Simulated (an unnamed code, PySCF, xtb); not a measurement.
Constitutional and geometric isomers with formula C2H5NSi. Isolated molecules, 0 K electronic values unless said otherwise. One relaxed conformer stands for each flexible species; it need not be the lowest. Strings in code marks are SMILES.

Quantity: electronic energy of isomers of C2H5NSi relative to `N#CC[SiH3]`, in kJ/mol. The restricted reference of `C=NC=[SiH2]`, `C[SiH]=C=N` and `C=CN=[SiH2]` is unstable towards unrestricted orbitals.

Level 1: PBE-D3(BJ)/def2-TZVP // B3LYP-D3(BJ)/def2-TZVP (PySCF)
Level 2: frozen-core MP2/cc-pVTZ // B3LYP-D3(BJ)/def2-TZVP (unnamed code)
Level 3: HF/cc-pVTZ // B3LYP-D3(BJ)/def2-TZVP (unnamed code)
Level 4: GFN2-xTB (xtb)

| species | level 2 | level 3 | level 4 |
|---|---|---|---|
| `C1=[SiH]CN1` | 215.9 | 257.0 | 196.8 |
| `C=CN=[SiH2]` (C–C–N–Si torsion 55°) | 142.0 | 175.2 | -36.51 |
| `CN=C=[SiH2]` | 194.2 | 200.5 | 162.1 |
| `NC#C[SiH3]` | 130.6 | 131.9 | 89.6 |
| `C#CN[SiH3]` | 125.6 | 123.4 | 21.39 |
| `C#C[SiH2]N` | 29.48 | 36.28 | 64.9 |
| `C[SiH]=C=N` | 171.3 | 217.3 | 210.8 |
| `C=NC=[SiH2]` (C–N–C–Si torsion 180°) | 215.0 | 244.5 | 123.7 |

What does level 1 give for each?


- `C1=[SiH]CN1`: 149.0
- `C=CN=[SiH2]` (C–C–N–Si torsion 55°): 105.7
- `CN=C=[SiH2]`: 144.3
- `NC#C[SiH3]`: 114.1
- `C#CN[SiH3]`: 117.9
- `C#C[SiH2]N`: 39.87
- `C[SiH]=C=N`: 112.1
- `C=NC=[SiH2]` (C–N–C–Si torsion 180°): 167.3
